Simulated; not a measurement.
Minus the highest occupied eigenvalue as an estimate of the ionisation energy, Bk60+ to Bk79+. The LB94 potential has the -1/r tail that LDA and GGA lack but no energy functional. All-electron calculation, non-relativistic Kohn-Sham, LB94 model potential, spin-polarised, spherical densities, point nucleus; open shells are filled with parallel spins first (spin-orbit coupling, left out, can overturn this in heavy ions); relativity is left out, which matters for an element this heavy. Program: a radial shooting solver on a logarithmic mesh with Libxc functionals.

| species | configuration | HOMO | -e(HOMO) (eV) | <r> (bohr) | IE, NIST (eV) | kind |
|---|---|---|---|---|---|---|
| Bk60+ | [Kr] 4d1 | 4d up | 3801.8 | 0.286 | 3877 | theory |
| Bk61+ | [Kr] | 4p | 4107.2 | 0.299 | 4202 | theory |
| Bk62+ | [Ar] 3d10 4s2 4p5 | 4p down | 4184.9 | 0.297 | 4281 | theory |
| Bk63+ | [Ar] 3d10 4s2 4p4 | 4p down | 4263.0 | 0.296 | 4365 | theory |
| Bk64+ | [Ar] 3d10 4s2 4p3 | 4p up | 4349.1 | 0.295 | 4445 | theory |
| Bk65+ | [Ar] 3d10 4s2 4p2 | 4p up | 4428.0 | 0.294 | 4940 | theory |
| Bk66+ | [Ar] 3d10 4s2 4p1 | 4p up | 4507.4 | 0.293 | 5040 | theory |
| Bk67+ | [Ar] 3d10 4s2 | 4s | 4709.9 | 0.297 | 5270 | theory |
| Bk68+ | [Ar] 3d10 4s1 | 4s up | 4790.9 | 0.296 | 5360 | theory |
| Bk69+ | [Ar] 3d10 | 3d | 8491.7 | 0.128 | 8500 | theory |
| Bk70+ | [Ar] 3d9 | 3d down | 8669.7 | 0.127 | 8670 | theory |
| Bk71+ | [Ar] 3d8 | 3d down | 8848.6 | 0.127 | 8850 | theory |
| Bk72+ | [Ar] 3d7 | 3d down | 9028.4 | 0.126 | 9050 | theory |
| Bk73+ | [Ar] 3d6 | 3d down | 9208.9 | 0.125 | 9240 | theory |
| Bk74+ | [Ar] 3d5 | 3d up | 9429.4 | 0.125 | 9420 | theory |
| Bk75+ | [Ar] 3d4 | 3d up | 9615.0 | 0.124 | 9880 | theory |
| Bk76+ | [Ar] 3d3 | 3d up | 9801.6 | 0.123 | 10070 | theory |
| Bk77+ | [Ar] 3d2 | 3d up | 9988.9 | 0.123 | 10280 | theory |
| Bk78+ | [Ar] 3d1 | 3d up | 10176.9 | 0.122 | 10480 | theory |
| Bk79+ | [Ar] | 3p | 10690.4 | 0.142 | 11020 | theory |

Reference values: NIST Atomic Spectra Database (exp. = measured, semi-emp. = semi-empirical, theory = theoretical value adopted there). Relativity is left out here, which matters for elements this heavy. Open shells are spherical and high-spin; term and fine-structure splittings are not resolved. For the highly charged ions the gap to NIST does not measure LB94 alone. Relativity, which these runs lack, binds the s electron of Bk68+ more strongly by about 340 eV (Dirac minus Schroedinger energy of a one-electron ion with the same level; inner penetration adds to it), while NIST minus -e(HOMO) is 569.14 eV. Steps in the NIST column where removal passes from j = l + 1/2 to j = l - 1/2 have no counterpart in these runs.

Run times: 20 timed runs behind this took 0.13 to 0.18 s of wall time each (median 0.15 s), on one thread (processor not recorded).
